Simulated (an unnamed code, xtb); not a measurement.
**Relative energy of two structures of CH5ISnZn**

We compare X, a singlet given by its coordinates, with Y, a singlet given by its coordinates. Both are isolated molecules in the gas phase, relaxed with r2SCAN-D4/def2-SVP.

X (Å):

```xyz
9

C    -0.5469   -1.8200    1.6397
I    -3.1281    0.0867   -1.1933
Sn   -1.9508    2.3857    0.1582
Zn   -1.2295   -0.1551    0.9122
H    -0.0466   -2.4083    0.8540
H     0.1789   -1.6389    2.4483
H    -1.3696   -2.4297    2.0464
H    -0.4054    1.3135    0.0913
H    -2.1594    1.2843    1.6700
```

Close contacts (Å): C1–Zn4 1.94, I2–Sn3 2.92, I2–Zn4 2.85, Sn3–Zn4 2.75, C1–H5 1.10, C1–H6 1.10, C1–H7 1.10, Sn3–H8 1.88, Sn3–H9 1.88, Zn4–H8 1.87, Zn4–H9 1.87.

Y (Å):

```xyz
9

C     0.8551   -1.3206    0.1845
I     1.2523    2.4894   -1.9010
Sn   -1.4162   -1.1060    0.4221
Zn   -0.1974    0.8484   -0.8046
H    -1.3780   -0.3595   -1.3590
H     1.0120   -2.2634   -0.3621
H     1.4994   -0.5684   -0.3136
H    -1.0512    0.7620    0.7521
H     1.2542   -1.4331    1.2045
```

Close contacts (Å): C1–Sn3 2.29, I2–Zn4 2.45, Sn3–Zn4 2.61, C1–H6 1.10, C1–H7 1.11, C1–H9 1.10, Sn3–H5 1.93, Sn3–H8 1.93, Zn4–H5 1.78, Zn4–H8 1.78.

Energies in hartree; the thermal terms are from r2SCAN-D4/def2-SVP harmonic frequencies (ideal gas, rigid rotor, one conformer each, 298.15 K, 1 atm) and include the zero-point energy:

```
                               X            Y
E, CCSD(T)/def2-SVP  −2329.145057  −2329.141867
    E, MP2/def2-SVP  −2329.105846  −2329.102428
  E, MP2/def2-TZVPP  −2330.508035  −2330.500889
  zero-point energy      0.049466      0.049855
       H(298 K) − E      0.058574      0.058738
       G(298 K) − E      0.011976      0.013047
```

Task: Correct the CCSD(T) difference for the basis set by the MP2 change, then work out ΔE, ΔE₀, ΔH and ΔG for X → Y in kcal/mol (1 Eh = 627.51 kcal/mol) and the equilibrium ratio [Y]/[X].

Result: 1. Differences Y − X: CCSD(T) +0.003190, MP2 in the small set +0.003418, MP2 in the large set +0.007146 Eh.
2. ΔE = +0.003190 + (+0.007146 − (+0.003418)) = +0.006918 Eh = +4.34 kcal/mol.
3. ΔE₀ = ΔE + ΔZPE = +0.006918 + (+0.000389) Eh = +4.59 kcal/mol.
4. ΔH = ΔE + (+0.000164) Eh = +4.44 kcal/mol.
5. ΔG = ΔE + (+0.001071) Eh = +5.01 kcal/mol, so ΔS = (ΔH − ΔG)/T = −8.0 J/(mol K).
6. kT = 0.9442 mEh, so K = [Y]/[X] = exp(−ΔG/kT) = exp(−8.46) ≈ 2.1 × 10^−4.

Structure X is favoured at this temperature. An error of 1 kcal/mol in ΔG would change K by a factor of 5.4. Mirror images and further conformers aren't counted.

Other levels gave ΔE = +4.4 (r2SCAN-D4/def2-SVP); +0.7 (HF/def2-SVP); +2.1 (MP2/def2-SVP); +2.0 (CCSD(T)/def2-SVP) kcal/mol. The correlated steps freeze 14 core orbitals; the filled d shell of I and Sn is correlated; the last core shell of Zn is correlated, in a basis made for valence electrons. Atoms past krypton carry core potentials in the def2 sets, without spin–orbit terms. Programs: unnamed code.

The unnamed code was a development build.
